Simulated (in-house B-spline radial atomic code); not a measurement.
Whole-atom quantities along the 71-electron series, configuration [Xe] 4f14 5d3. Computed with a B-spline radial code for spherical atoms: non-relativistic Hartree-Fock, average of the configuration, point nuclei.

This level leaves out relativity, spin-orbit splitting included, which matters for heavy ions.

```json
{"ion": "Th19+", "Z": "90", "E/Z² (Eh)": "-2.9923", "Σ<r²> (bohr²)": "13", "n(0)/Z³ (bohr⁻³)": "0.72114", "Lamb diamagnetic shielding (ppm)": "11139.6", "repulsion over attraction": "0.14174"}
{"ion": "Pa20+", "Z": "91", "E/Z² (Eh)": "-3.0032", "Σ<r²> (bohr²)": "12.446", "n(0)/Z³ (bohr⁻³)": "0.72144", "Lamb diamagnetic shielding (ppm)": "11290.2", "repulsion over attraction": "0.14066"}
{"ion": "U21+", "Z": "92", "E/Z² (Eh)": "-3.0139", "Σ<r²> (bohr²)": "11.929", "n(0)/Z³ (bohr⁻³)": "0.72173", "Lamb diamagnetic shielding (ppm)": "11440.7", "repulsion over attraction": "0.13959"}
{"ion": "Np22+", "Z": "93", "E/Z² (Eh)": "-3.0245", "Σ<r²> (bohr²)": "11.446", "n(0)/Z³ (bohr⁻³)": "0.72202", "Lamb diamagnetic shielding (ppm)": "11591.2", "repulsion over attraction": "0.13853"}
{"ion": "Pu23+", "Z": "94", "E/Z² (Eh)": "-3.0348", "Σ<r²> (bohr²)": "10.995", "n(0)/Z³ (bohr⁻³)": "0.7223", "Lamb diamagnetic shielding (ppm)": "11741.7", "repulsion over attraction": "0.13748"}
{"ion": "Am24+", "Z": "95", "E/Z² (Eh)": "-3.045", "Σ<r²> (bohr²)": "10.571", "n(0)/Z³ (bohr⁻³)": "0.72257", "Lamb diamagnetic shielding (ppm)": "11892.2", "repulsion over attraction": "0.13643"}
{"ion": "Cm25+", "Z": "96", "E/Z² (Eh)": "-3.0551", "Σ<r²> (bohr²)": "10.174", "n(0)/Z³ (bohr⁻³)": "0.72284", "Lamb diamagnetic shielding (ppm)": "12042.6", "repulsion over attraction": "0.1354"}
{"ion": "Bk26+", "Z": "97", "E/Z² (Eh)": "-3.065", "Σ<r²> (bohr²)": "9.8001", "n(0)/Z³ (bohr⁻³)": "0.72311", "Lamb diamagnetic shielding (ppm)": "12192.9", "repulsion over attraction": "0.13437"}
{"ion": "Cf27+", "Z": "98", "E/Z² (Eh)": "-3.0747", "Σ<r²> (bohr²)": "9.4477", "n(0)/Z³ (bohr⁻³)": "0.72338", "Lamb diamagnetic shielding (ppm)": "12343.3", "repulsion over attraction": "0.13336"}
{"ion": "Es28+", "Z": "99", "E/Z² (Eh)": "-3.0843", "Σ<r²> (bohr²)": "9.1153", "n(0)/Z³ (bohr⁻³)": "0.72364", "Lamb diamagnetic shielding (ppm)": "12493.6", "repulsion over attraction": "0.13235"}
{"ion": "Fm29+", "Z": "100", "E/Z² (Eh)": "-3.0937", "Σ<r²> (bohr²)": "8.8011", "n(0)/Z³ (bohr⁻³)": "0.72389", "Lamb diamagnetic shielding (ppm)": "12643.9", "repulsion over attraction": "0.13136"}
{"ion": "Md30+", "Z": "101", "E/Z² (Eh)": "-3.103", "Σ<r²> (bohr²)": "8.5039", "n(0)/Z³ (bohr⁻³)": "0.72414", "Lamb diamagnetic shielding (ppm)": "12794.2", "repulsion over attraction": "0.13038"}
```

Question: With what power of Z does the column «Σ<r²> (bohr²)» change over this range?

Answer: A fit of the logarithm of its size against log Z from Z = 90 to 101 has slope -3.68. Unscreened non-relativistic hydrogenic orbitals would give -2.

Cost: 12 timed runs behind this took 0.07 to 0.12 s of wall time each (median 0.12 s), on one thread (processor not recorded).
